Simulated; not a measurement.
System: CH₇BN₂O (charge 0, singlet). SMILES: COB(N)N
Coordinates optimised at B3LYP-D3(BJ)/def2-TZVP:
```
B
O 1 1.3837
C 2 1.4096 1 121.46
H 3 1.0897 2 107.98 1 -180.00
H 3 1.0959 4 108.29 2 121.12
H 3 1.0959 4 108.29 5 117.76
N 1 1.4196 2 116.15 3 -180.00
H 7 1.0026 1 124.45 2 -180.00
H 7 1.0038 8 114.49 1 -180.00
N 1 1.4235 2 121.89 3 0.00
H 10 1.0029 1 123.58 2 0.00
H 10 1.0036 11 113.45 1 -180.00
```
Charge 0, spin multiplicity 1.

Quantity: vertical triplet-singlet gap (E(triplet) - E(singlet); each state is the SCF solution reached for its spin), in kJ/mol. Cores are frozen in the correlated levels unless marked. Open shells are spin-unrestricted. No spin-orbit coupling. No relativistic terms. CBS(X,Y): correlation extrapolated as X^-3; Hartree-Fock from the larger set. The bracket is a focal-point correction in the basis named.

| level | program | vertical triplet-singlet gap (kJ/mol) | minus last row |
|---|---|---|---|
| HF/aug-cc-pVDZ | unnamed code | 478.7 | -90.1 |
| HF/aug-cc-pVTZ | unnamed code | 479.4 | -89.4 |
| HF/aug-cc-pVQZ | unnamed code | 479.4 | -89.4 |
| PBE/def2-TZVPD | unnamed code | 497.7 | -71.1 |
| B3LYP/def2-TZVPD | unnamed code | 526.4 | -42.4 |
| PBE0/def2-TZVPD | unnamed code | 534.4 | -34.4 |
| CAM-B3LYP/def2-TZVPD | unnamed code | 559.1 | -9.7 |
| wB97M-V/def2-TZVPD | unnamed code | 576.5 | 7.7 |
| wB97X-V/def2-TZVPD | unnamed code | 584.7 | 15.9 |
| B2PLYP/def2-TZVPD | unnamed code | 553.8 | -15.0 |
| MP2/aug-cc-pVDZ | unnamed code | 578.0 | 9.2 |
| MP2/aug-cc-pVTZ | unnamed code | 593.0 | 24.2 |
| RI-MP2/aug-cc-pVTZ | unnamed code | 593.0 | 24.2 |
| RI-MP2/aug-cc-pVQZ | unnamed code | 598.2 | 29.4 |
| RI-MP2/CBS(aug-cc-pVTZ,aug-cc-pVQZ) | unnamed code | 602.0 | 33.2 |
| SCS-MP2/aug-cc-pVDZ | unnamed code | 578.4 | 9.6 |
| SCS-MP2/aug-cc-pVTZ | unnamed code | 594.2 | 25.4 |
| CCSD/aug-cc-pVDZ | unnamed code | 549.5 | -19.3 |
| CCSD(T)/aug-cc-pVTZ | unnamed code | 559.7 | -9.1 |
| RI-MP2/CBS(aug-cc-pVTZ,aug-cc-pVQZ)+[CCSD(T)-MP2]/aug-cc-pVDZ | unnamed code | 569.6 | 0.8 |
| RI-MP2/CBS(aug-cc-pVTZ,aug-cc-pVQZ)+[CCSD(T)-MP2]/aug-cc-pVTZ | unnamed code | 568.8 | 0.0 |
